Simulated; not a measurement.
All-electron atom: Lr III in [Rn] 5f14 7s1.

Calculated with a radial shooting solver on a logarithmic mesh with Libxc functionals: scalar-relativistic Kohn-Sham, PBEsol, spin-polarised, spherical densities, finite nucleus; open shells are filled with parallel spins first (spin-orbit coupling, left out, can overturn this in heavy ions); Fermi nuclear charge, rms radius 5.95 fm (estimated from 0.836 A^(1/3) + 0.57 fm).

Energy parts (hartree):
part                       energy
total                 -37482.7653
kinetic                46586.4775
electron-nucleus      -97151.8119
Hartree                13655.7180
exchange-correlation    -573.1489

Orbitals (lengths in bohr, moments of r in powers of bohr; <r^-3> diverges for s and p1/2):
| orbital | occ. | eigenvalue (hartree) | <r^-3> | <r^2> | <r^4> |
|---|---|---|---|---|---|
| 1s up | 1 | -5648.984 | - | 0.0001869 | 1.045e-07 |
| 1s down | 1 | -5648.984 | - | 0.0001869 | 1.045e-07 |
| 2s up | 1 | -1105.832 | - | 0.002749 | 0.00001346 |
| 2s down | 1 | -1105.832 | - | 0.002749 | 0.00001346 |
| 2p up | 3 | -876.2291 | 78080 | 0.002641 | 0.00001404 |
| 2p down | 3 | -876.2289 | 78080 | 0.002641 | 0.00001404 |
| 3s up | 1 | -289.3314 | - | 0.01769 | 0.0004738 |
| 3s down | 1 | -289.3313 | - | 0.01769 | 0.0004738 |
| 3p up | 3 | -227.1657 | 19820 | 0.02000 | 0.0006261 |
| 3p down | 3 | -227.1656 | 19820 | 0.02000 | 0.0006261 |
| 3d up | 5 | -182.4162 | 1955 | 0.01686 | 0.0004931 |
| 3d down | 5 | -182.4161 | 1955 | 0.01686 | 0.0004931 |
| 4s up | 1 | -78.77008 | - | 0.07979 | 0.009072 |
| 4s down | 1 | -78.76983 | - | 0.07979 | 0.009071 |
| 4p up | 3 | -58.56526 | 5526 | 0.09662 | 0.01351 |
| 4p down | 3 | -58.56496 | 5526 | 0.09662 | 0.01351 |
| 4d up | 5 | -41.51310 | 507.6 | 0.1043 | 0.01651 |
| 4d down | 5 | -41.51277 | 507.6 | 0.1043 | 0.01651 |
| 4f up | 7 | -24.60019 | 117.9 | 0.09724 | 0.01620 |
| 4f down | 7 | -24.59993 | 117.9 | 0.09724 | 0.01620 |
| 5s up | 1 | -18.88926 | - | 0.3202 | 0.1429 |
| 5s down | 1 | -18.88904 | - | 0.3202 | 0.1429 |
| 5p up | 3 | -12.34042 | 1466 | 0.4181 | 0.2481 |
| 5p down | 3 | -12.34019 | 1466 | 0.4181 | 0.2481 |
| 5d up | 5 | -6.41364 | 114.0 | 0.5597 | 0.4695 |
| 5d down | 5 | -6.41316 | 114.0 | 0.5596 | 0.4694 |
| 6s up | 1 | -3.20842 | - | 1.536 | 3.402 |
| 6s down | 1 | -3.20623 | - | 1.533 | 3.379 |
| 6p up | 3 | -1.70445 | 219.1 | 2.528 | 9.655 |
| 6p down | 3 | -1.69682 | 221.5 | 2.498 | 9.380 |
| 5f up | 7 | -1.04046 | 14.76 | 1.187 | 2.954 |
| 5f down | 7 | -1.03820 | 14.81 | 1.175 | 2.850 |
| 7s up | 1 | -0.68636 | - | 9.823 | 139.3 |
| 7s down | 0 | -0.64601 | - | 9.701 | 136.1 |

The highest occupied level is 7s up at -18.677 eV. The density falls to 0.001 e/bohr^3 at r = 4.01 bohr. Spin moment in Bohr magnetons: 1. The electron density at the nucleus is 1.779e+07 e/bohr^3 (large components only). Summed over all electrons, <r^2> = 56.74 bohr^2, which gives a Langevin (diamagnetic) susceptibility term of -44.9 x 10^-6 cm^3/mol. The spin density at the nucleus is 596.0 e/bohr^3 (1s 1.8, 2s 0.5, 3s 0.3, 4s -0.2, 5s 0.6, 6s -6.3, 7s 599.3). For comparison, the ionisation energy in NIST's Atomic Spectra Database is 21.80 eV (theoretical). In exact Kohn-Sham theory the highest level is minus the ionisation energy, but local and semilocal functionals leave it too shallow, through self-interaction and a potential that decays too fast; potentials with the right tail come closer.

Run on one thread of a shared host, so times are rough (Arm Neoverse N1): 0.48 s of CPU time, 0.48 s wall, 16 iterations on 2338 mesh points.
